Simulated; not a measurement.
Ligand exchange: GeH3Cl + C3H9MgN → GeH3(NH2) + C3H7ClMg

Species: GeH3Cl (chlorogermane) `[Cl][GeH3]`, singlet; C3H9MgN `C[CH](C)[Mg][NH2]`, singlet; GeH3(NH2), singlet; C3H7ClMg `C[CH](C)[Mg][Cl]`, singlet. The partners trade Cl for NH2: Ge–Cl and Mg–NH2 bonds give way to Ge–NH2 and Mg–Cl.

Shapes, held fixed at every level: PBE0-D4/def2-TZVP. Programs: an electronic-structure code. Electronic energies: no zero-point or thermal term.

Estimate ΔE of this reaction.

The highest level, CCSD(T)/def2-TZVPP, gives ΔE = -77.6 kJ/mol; the levels span -90.3 to -76.3. The column of differences is taken from that level and isn't an error. No measured value is set beside it here. Relativity is left out for Ge. Outer-core shells of Ge, Mg are correlated, in sets that cover them unevenly. Core time is wall time times threads, on shared x86 and Arm servers, and rough.

```tsv
level	kind	ΔE (kJ/mol)	less CCSD(T)/def2-TZVPP	core time (sum over the molecules)
HF/def2-TZVPP	Hartree–Fock	-88.9	-11.3	–
PBE0-D4/def2-TZVPP	global hybrid	-77.7	-0.1	28 s
r2SCAN0-D4/def2-TZVPP	global hybrid	-80.7	-3.1	49 s
wB97M-V/def2-TZVPP	range-separated hybrid	-76.3	+1.3	1.8 min
B2PLYP/def2-TZVPP	double hybrid	-76.5	+1.1	50 s
CCSD/def2-SVP	coupled cluster or CI	-90.3	-12.7	–
CCSD(T)/def2-TZVPP	coupled cluster or CI	-77.6	0.0	32 min
```

Time and hardware: 27 timed runs behind this (inputs of 5 to 14 atoms) needed 0.7 s to 3.8 min of wall time each (median 4 s), on 2 to 4 threads of AMD EPYC 9R45 or Arm Neoverse V2 (where recorded). Some hosts were shared, so the times are rough. The program was a development build.
